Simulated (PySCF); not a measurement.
## Continuum solvent and chemical shifts

Molfile (atoms numbered from 1):
```
C7H11BO
     RDKit          3D

 20 20  0  0  0  0  0  0  0  0999 V2000
   -2.1382    2.4264    0.6004 C   0  0  0  0  0  0  0  0  0  0  0  0
   -1.5970    1.4214    1.0135 C   0  0  0  0  0  0  0  0  0  0  0  0
   -0.9409    0.1929    1.4352 C   0  0  1  0  0  0  0  0  0  0  0  0
   -1.8948   -1.0222    1.4188 C   0  0  0  0  0  0  0  0  0  0  0  0
   -1.9901   -1.4488   -0.0487 C   0  0  0  0  0  0  0  0  0  0  0  0
   -0.5609   -1.3491   -0.6034 C   0  0  0  0  0  0  0  0  0  0  0  0
    0.0766   -0.1790    0.2543 B   0  0  0  0  0  0  0  0  0  0  0  0
    1.2653    0.4310    0.1239 O   0  0  0  0  0  0  0  0  0  0  0  0
    2.1724    0.1625   -0.9140 C   0  0  0  0  0  0  0  0  0  0  0  0
   -2.6173    3.3248    0.2600 H   0  0  0  0  0  0  0  0  0  0  0  0
   -0.4508    0.3520    2.4093 H   0  0  0  0  0  0  0  0  0  0  0  0
   -2.8755   -0.8058    1.8696 H   0  0  0  0  0  0  0  0  0  0  0  0
   -1.4343   -1.8314    2.0124 H   0  0  0  0  0  0  0  0  0  0  0  0
   -2.6397   -0.7363   -0.5843 H   0  0  0  0  0  0  0  0  0  0  0  0
   -2.4434   -2.4454   -0.1679 H   0  0  0  0  0  0  0  0  0  0  0  0
    0.0068   -2.2710   -0.3654 H   0  0  0  0  0  0  0  0  0  0  0  0
   -0.5131   -1.2390   -1.6982 H   0  0  0  0  0  0  0  0  0  0  0  0
    3.1393   -0.1380   -0.4818 H   0  0  0  0  0  0  0  0  0  0  0  0
    2.3297    1.0775   -1.5056 H   0  0  0  0  0  0  0  0  0  0  0  0
    1.8177   -0.6372   -1.5832 H   0  0  0  0  0  0  0  0  0  0  0  0
  1  2  3  0
  2  3  1  0
  3  4  1  0
  4  5  1  0
  5  6  1  0
  6  7  1  0
  7  8  1  0
  8  9  1  0
  7  3  1  0
  1 10  1  0
  3 11  1  1
  4 12  1  0
  4 13  1  0
  5 14  1  0
  5 15  1  0
  6 16  1  0
  6 17  1  0
  9 18  1  0
  9 19  1  0
  9 20  1  0
M  END
```

GIAO PBE0/pcSseg-1 in PySCF 2.14 on one PBE0-D3(BJ)/def2-SVP conformer, non-relativistic, equivalent nuclei averaged. Solvents enter as an IEF-PCM continuum (tetrahydrofuran with ε = 7.4, dimethylsulfoxide with ε = 46.8) around the gas-phase geometry. Shifts are referred to TMS, BF3·OEt2 computed in the same medium.

Gas phase, δ in ppm: C2 87.7, C1 74.7, C9 58.5, C4 35.8, C5 25.7, C3 22.6, C6 15.5, B7 53.8, H18/H19/H20 3.86, H12 1.86, H11 1.86, H14 1.85, H10 1.75, H15 1.69. Dipole moment 2.30 D.

(1) How does each δ change in the continuum?

(2) Which of the listed nuclei move most (in ppm), and what does the model miss? (N and O are left out, as their reference compounds move with the solvent too.)

Answers

(1) 
| atoms | environment | Δδ, tetrahydrofuran | Δδ, dimethylsulfoxide |
| --- | --- | --- | --- |
| C2 | alkyne carbon | +3.2 | +3.8 |
| C1 | terminal alkyne carbon | +0.6 | +0.8 |
| C9 | methyl carbon bonded to O | +1.2 | +1.5 |
| C4 | sp3 CH2 in a ring | +0.5 | +0.7 |
| C5 | sp3 CH2 in a ring | +0.7 | +0.8 |
| C3 | propargylic sp3 CH bonded to B | +0.1 | +0.2 |
| C6 | sp3 CH2 bonded to B | +0.9 | +1.1 |
| B7 | boron bonded to 2 C, O, in a 5-membered ring | +0.9 | +1.1 |
| H18/H19/H20 | hydrogen on a methyl carbon bonded to O | +0.12 | +0.14 |
| H12 | hydrogen on an sp3 CH2 in a ring | -0.05 | -0.07 |
| H11 | hydrogen on a propargylic sp3 CH bonded to B | +0.05 | +0.05 |
| H14 | hydrogen on an sp3 CH2 in a ring | -0.12 | -0.17 |
| H10 | hydrogen on a terminal alkyne carbon | +0.32 | +0.40 |
| H15 | hydrogen on an sp3 CH2 in a ring | +0.05 | +0.07 |

Changes are relative to the gas phase. The dipole moment becomes 2.87 D in tetrahydrofuran, 3.01 D in dimethylsulfoxide.

(2) C2 (alkyne carbon, +3.8 ppm) in dimethylsulfoxide. A continuum only polarises the solute; specific hydrogen bonds, the anisotropy of aromatic solvents and changes of geometry or conformer are outside it.

Run times: 3 timed runs behind this (PBE0/pcSseg-1 NMR shielding; inputs of 20 atoms) took 69 to 73 s of wall time each, on one thread of Arm Neoverse N1. The hosts were shared, so the times are rough.
